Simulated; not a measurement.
Values are calculated unless marked as measured or tabulated.
Correlation energies from several functionals, in hartree. Species: I2+ [Kr] 4d10 5s2 5p3; Sb3+ [Kr] 4d10 5s2; Pb4+ [Xe] 4f14 5d10. Code: a radial shooting solver on a logarithmic mesh with Libxc functionals. Model: non-relativistic Kohn-Sham, exchange-only B88, spin-polarised, spherical densities, point nucleus. Every spin shell is full or empty, so the densities are truly spherical. Functionals are evaluated on that one density, not self-consistently.

\begin{tabular}{lrrr}
functional & I2+ & Sb3+ & Pb4+ \\ \hline
PW92 & -4.9521 & -4.7267 & -8.3669 \\
VWN5 & -4.9742 & -4.7474 & -8.4011 \\
Wigner & -2.6697 & -2.5870 & -4.2569 \\
Chachiyo & -4.8872 & -4.6665 & -8.2787 \\
PBE & -2.7606 & -2.6212 & -4.9255 \\
LYP & -2.6043 & -2.4950 & -4.3241 \\
PW91 & -2.9859 & -2.8366 & -5.2859 \\
AM05 & -4.6202 & -4.4057 & -7.8943 \\
OP (B88) & -2.5253 & -2.4260 & -4.2614 \\
TPSS & -2.7611 & -2.6239 & -4.9233 \\
SCAN & -2.7572 & -2.6177 & -4.9281 \\
B95 & -3.3824 & -3.2226 & -6.1367 \\
Tao-Mo & -2.6684 & -2.5352 & -4.8183 \\
\end{tabular}

Timing: 3 timed runs behind this took 0.31 to 0.39 s of wall time each, on one thread (processor not recorded).
